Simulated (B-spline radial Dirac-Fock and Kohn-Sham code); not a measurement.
**Atomic SCF run for At³⁺**

ΔSCF core binding energies without Breit or QED terms, calculated with an atomic code on a B-spline grid. Keys: rel is the Hamiltonian (dirac, or spin-free x2c and nr, where L3 and M5 stand for the whole 2p and 3d shells), method is hf or an exchange,correlation pair (spin-unpolarised, also for the hole states), nuc the nuclear model, radius_factor scales its radius, rmax is the box in bohr, h the logarithmic mesh step, order the B-spline order, points the quadrature points per cell, c_factor scales the speed of light, and damp, ndamp, maxit and tol steer the iteration. The run stops when the commutator error falls below 10·tol·max(1, Z/10), or the numerical noise floor, and the energy has settled to about 1e-8 Ha; the virial ratio is −V/T.

Input (task.json):

```json
{"items": [{"Z": 85, "q": 3, "cfg": [[1, 0, 2], [2, 0, 2], [2, 1, 6], [3, 0, 2], [3, 1, 6], [3, 2, 10], [4, 0, 2], [4, 1, 6], [4, 2, 10], [4, 3, 14], [5, 0, 2], [5, 1, 6], [5, 2, 10], [6, 0, 2], [6, 1, 2]], "A": 210, "rrms": 5.5391, "do": "settings", "holes": ["K", "L3", "M5"],
  "settings": [{"rel": "dirac", "method": "hf", "nuc": "fermi", "radius_factor": 1.0, "rmax": 45.0, "h": 0.3, "order": 8, "points": 10, "c_factor": 1.0, "maxit": 57, "damp": 0.995, "ndamp": 100, "tol": 1e-08}]}]}
```

Command: `python xray2_run.py task.json out`

Ground-state iterations:

```
iter   energy (Ha)        error
   1   -22905.95126879  2.45e+00
   2   -22907.63892351  1.03e-01
   3   -22907.63990354  1.03e-01
   4   -22907.64087049  1.02e-01
   5   -22907.64182454  1.02e-01
   6   -22907.64276585  1.01e-01
   7   -22907.64369462  1.00e-01
   8   -22907.64461100  9.97e-02
   9   -22907.64551518  9.91e-02
  10   -22907.64640730  9.84e-02
  11   -22907.64728755  9.78e-02
  12   -22907.64815608  9.72e-02
  13   -22907.64901306  9.66e-02
  14   -22907.64985863  9.60e-02
  15   -22907.65069296  9.54e-02
  23   -22907.65698075  9.08e-02
  31   -22907.66263177  8.64e-02
  39   -22907.66771195  8.22e-02
  47   -22907.67228019  7.83e-02
  55   -22907.67638917  7.45e-02
  57   -22907.67735030  7.36e-02
```

The ground state had not converged after 57 iterations, with total energy -22907.67735 Ha, virial ratio 1.84934 and highest orbital energy -35.17 eV. ΔSCF binding energies: K (1s) 96336.2 eV, L3 (2p3/2) 14307.3 eV, M5 (3d5/2) 2838.4 eV (not all states converged, so these are not final).

Question: One setting is unsound. Which, and why?

Answer: damp is so close to 1 that the orbitals hardly move in each step. With the default settings (Dirac Hartree-Fock): The ground state converged in 10 iterations, with total energy -22907.71400 Ha, virial ratio 1.84857 and highest orbital energy -35.56 eV. ΔSCF binding energies: K (1s) 96318.2 eV, L3 (2p3/2) 14291.3 eV, M5 (3d5/2) 2826.0 eV.
